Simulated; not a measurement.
The numbers below are computed, except where a source is named.
Neutral mercury, configuration [Kr] 4d10 4f14 5s2 5p4 5d10 6s2 5f2 (not the ground configuration).

Code: a radial shooting solver on a logarithmic mesh with Libxc functionals. Model: Dirac Kohn-Sham, exchange-only LDA, spin-unpolarised, spherical densities, point nucleus; open shells are shared between the two j in proportion to 2j + 1.

Energy parts (eV):
part                   energy
total              -534355.53
kinetic             616782.69
electron-nucleus  -1347092.72
Hartree             205565.94
exchange             -9611.44

Orbitals (lengths in bohr, moments of r in powers of bohr; <r^-3> diverges for s and p1/2; r(max) is where P^2 peaks):
| orbital | occ. | eigenvalue (eV) | r(max) | <r^-3> | <r^2> | <r> | small-component weight |
|---|---|---|---|---|---|---|---|
| 1s1/2 | 2 | -83008.63 | 0.01022 | - | 0.0003811 | 0.01659 | 9.26e-02 |
| 2s1/2 | 2 | -14721.95 | 0.05938 | - | 0.005743 | 0.06927 | 2.12e-02 |
| 2p1/2 | 2 | -14128.27 | 0.04362 | - | 0.004056 | 0.05694 | 2.13e-02 |
| 2p3/2 | 4 | -12182.16 | 0.05112 | 21420 | 0.005242 | 0.06561 | 1.89e-02 |
| 3s1/2 | 2 | -3512.238 | 0.1671 | - | 0.03729 | 0.1802 | 7.11e-03 |
| 3p1/2 | 2 | -3244.631 | 0.1558 | - | 0.03395 | 0.1705 | 7.06e-03 |
| 3p3/2 | 4 | -2813.670 | 0.1711 | 5004 | 0.04035 | 0.1864 | 6.35e-03 |
| 3d3/2 | 4 | -2369.786 | 0.1330 | 876.0 | 0.03088 | 0.1622 | 6.24e-03 |
| 3d5/2 | 6 | -2277.390 | 0.1371 | 722.8 | 0.03262 | 0.1670 | 6.05e-03 |
| 4s1/2 | 2 | -791.3913 | 0.3763 | - | 0.1802 | 0.3993 | 2.43e-03 |
| 4p1/2 | 2 | -676.7588 | 0.3742 | - | 0.1834 | 0.4012 | 2.33e-03 |
| 4p3/2 | 4 | -572.4255 | 0.4055 | 1214 | 0.2158 | 0.4356 | 2.06e-03 |
| 4d3/2 | 4 | -384.8696 | 0.3976 | 191.5 | 0.2264 | 0.4425 | 1.86e-03 |
| 4d5/2 | 6 | -365.4121 | 0.4072 | 154.3 | 0.2378 | 0.4537 | 1.79e-03 |
| 5s1/2 | 2 | -141.6474 | 0.8244 | - | 0.8938 | 0.8929 | 6.42e-04 |
| 4f5/2 | 6 | -123.6671 | 0.3636 | 32.83 | 0.2749 | 0.4777 | 1.42e-03 |
| 4f7/2 | 8 | -119.4550 | 0.3681 | 31.16 | 0.2825 | 0.4843 | 1.39e-03 |
| 5p1/2 | 1.33333 | -103.1463 | 0.8666 | - | 1.032 | 0.9566 | 5.60e-04 |
| 5p3/2 | 2.66667 | -83.8965 | 0.9434 | 221.2 | 1.238 | 1.047 | 4.76e-04 |
| 5d3/2 | 4 | -30.7880 | 1.107 | 22.74 | 2.046 | 1.329 | 2.99e-04 |
| 5d5/2 | 6 | -28.5365 | 1.139 | 17.86 | 2.188 | 1.374 | 2.81e-04 |
| 6s1/2 | 2 | -20.0493 | 1.998 | - | 5.747 | 2.262 | 1.07e-04 |
| 6p1/2 | 0 | -12.0388 | 2.326 | - | 8.262 | 2.702 | 7.38e-05 |
| 6p3/2 | 0 | -10.0428 | 2.572 | 22.66 | 10.09 | 2.986 | 6.08e-05 |
| 7s1/2 | 0 | -3.8456 | 5.194 | - | 37.14 | 5.760 | 1.88e-05 |
| 6d3/2 | 0 | -2.5663 | 4.322 | 1.062 | 32.67 | 5.316 | 1.93e-05 |
| 6d5/2 | 0 | -2.4607 | 4.473 | 0.8528 | 34.55 | 5.471 | 1.84e-05 |
| 5f5/2 | 0.857143 | -0.2726 | 9.481 | 0.005678 | 154.7 | 11.47 | 2.64e-06 |
| 5f7/2 | 1.14286 | -0.2722 | 9.488 | 0.005532 | 154.9 | 11.48 | 2.63e-06 |

The highest occupied level is 5f7/2 at -0.272 eV. The configuration is held as typed, so some empty levels lie below it. Summed over all electrons, <r^2> = 357.4 bohr^2, which gives a Langevin (diamagnetic) susceptibility term of -283 x 10^-6 cm^3/mol.

Run time: the calculation behind this took 0.22 s of wall time on one thread (processor not recorded).
